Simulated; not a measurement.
Reaction (ligand exchange at the Si–C bond): `C#CC[SiH2]C` + `O[SiH2]F` → `C[SiH2]O[SiH2]F` + `C#CC`

Program: an electronic-structure code. Geometries: PBE0-D4/def2-TZVP. ΔE: electronic, gas phase. CCSD(T)/CBS adds triple-zeta CCSD(T) − MP2 to the extrapolated MP2 energy (def2 sets, frozen cores). This one scheme is used for every species. Functionals use def2-TZVPP. B3LYP here is the variant with VWN-RPA as its local correlation; programs differ in this. Each species was taken in one conformer, which may not be the lowest.

Is it downhill or uphill in electronic energy at CCSD(T)/CBS, and by how much? (Estimate.)

The calculation gave: Downhill: ΔE = -113.2 kJ/mol.

What do these levels give: PBE-D4, r2SCAN-D4, B3LYP-D4, ωB97X-V, B2PLYP, PBE, PBE0, MP2/def2-TZVPP, CCSD/def2-TZVPP, CCSD(T)/def2-TZVPP, HF/CBS(def2), MP2/CBS(def2)? (Estimate.)

The program gave: PBE-D4 -98.8, r2SCAN-D4 -111.5, B3LYP-D4 -116.5, ωB97X-V -113.0, B2PLYP -117.5, PBE -100.1, PBE0 -105.7, MP2/def2-TZVPP -110.9, CCSD/def2-TZVPP -116.5, CCSD(T)/def2-TZVPP -112.6, HF/CBS(def2) -139.9, MP2/CBS(def2) -111.5 kJ/mol.

Largest T1 diagnostic among the species: 0.011.

In def2-TZVPP, CCSD(T) changes the Hartree–Fock value by +25.0 kJ/mol (the triples alone add +3.9 kJ/mol) and MP2 changes it by +26.8 kJ/mol. From PBE to PBE0 (25 % exact exchange), in def2-TZVPP and without D4, ΔE moves by −5.6 kJ/mol.

Wall times of runs on species here (6 to 13 atoms): PBE-D4/def2-TZVPP single point (4 runs), 0.7 to 4.6 s each; B3LYP-D4/def2-TZVPP single point (4 runs), 0.95 to 9 s each; PBE0-D4/def2-TZVP relaxation (4 runs), 4.9 s to 4 min each; CCSD(T)/def2-TZVPP single point (4 runs), 7 s to 6.1 min each. They ran on 2 to 4 threads of Arm Neoverse N1 or Arm Neoverse V1 (where recorded). Some hosts were shared, and the program was a development build.
